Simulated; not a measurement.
Basis sets compared for fac-MoBr3(THF)3 (C12H24Br3MoO3). Total charge 0; quartet. Geometry r2SCAN-D4/def2-SVP. The program on 4 threads of AMD EPYC 7R13 on a shared host and a share (37 GiB) of an NVIDIA H100 80GB HBM3; times are rough, and most runs start from earlier orbitals.

Cartesian coordinates in Å:
```
Br 0.6844 1.7939 -3.0359
Br -1.0613 -1.6290 -3.0202
Br -2.8625 1.4553 -1.6093
C -0.5700 -2.1629 0.5913
C -1.5210 -3.0911 1.3231
C -2.7596 -3.0060 0.4311
C -2.8133 -1.5289 0.0776
C -0.8917 1.5138 1.5042
C -0.7535 2.8295 2.2467
C -0.9588 3.8312 1.1103
C -0.1865 3.1970 -0.0345
C 2.2992 0.2292 -0.1163
C 3.6543 -0.4263 -0.3048
C 3.6097 -0.7710 -1.7934
C 2.1827 -1.2599 -1.9784
Mo -0.6103 0.3047 -1.4454
O -1.4143 -1.0837 0.1124
O -0.2548 1.7527 0.2219
O 1.4046 -0.5383 -0.9634
H 0.2182 -1.7189 1.2184
H -0.1077 -2.6547 -0.2819
H -1.1159 -4.1100 1.4189
H -1.7389 -2.7088 2.3356
H -2.6073 -3.6013 -0.4844
H -3.6820 -3.3504 0.9221
H -3.2094 -1.3188 -0.9245
H -3.3611 -0.9239 0.8197
H -0.3836 0.6594 1.9770
H -1.9490 1.2547 1.3229
H -1.4895 2.9274 3.0591
H 0.2564 2.9294 2.6812
H -2.0279 3.8909 0.8481
H -0.5993 4.8444 1.3442
H -0.6163 3.3841 -1.0271
H 0.8818 3.4714 -0.0425
H 1.9045 0.1899 0.9106
H 2.2972 1.2752 -0.4682
H 4.4825 0.2457 -0.0326
H 3.7353 -1.3409 0.3083
H 3.7716 0.1376 -2.3966
H 4.3508 -1.5267 -2.0942
H 1.7508 -1.0297 -2.9611
H 2.0615 -2.3363 -1.7704
```

In the def2 sets Mo takes a core potential; there is no spin–orbit coupling. Single mean-field runs in def2-SVP, def2-TZVP are fitted with def2-universal-jkfit. Another isomer (quartet) lies 0.16 eV lower at PBE0-D4/def2-TZVP; other spin states weren't run for this one.

Binding counts from free atoms (Br doublet, C triplet, Mo septet, O triplet, H doublet) in the same basis, without a counterpoise term.

```csv
level,functions,energy (Eh),HOMO (eV),LUMO (eV),binding per atom (eV),wall time
PBE-D4/def2-SVP,457,-8484.8183,-3.74,-1.92,4.28,7 s
PBE0-D4/def2-SVP,457,-8485.1459,-5.41,-0.86,4.21,9 s
```

(1) Estimate the rows for PBE-D4/def2-TZVP (with forces), PBE0-D4/def2-TZVP.

## Answers

(1) 
| level | functions | energy (Eh) | HOMO (eV) | LUMO (eV) | binding per atom (eV) | wall time |
| --- | --- | --- | --- | --- | --- | --- |
| PBE-D4/def2-TZVP (with forces) | 793 | -8486.5335 | -3.91 | -2.10 | 4.22 | 8.5 s |
| PBE0-D4/def2-TZVP | 793 | -8486.8484 | -5.53 | -0.99 | 4.15 | 9 s |
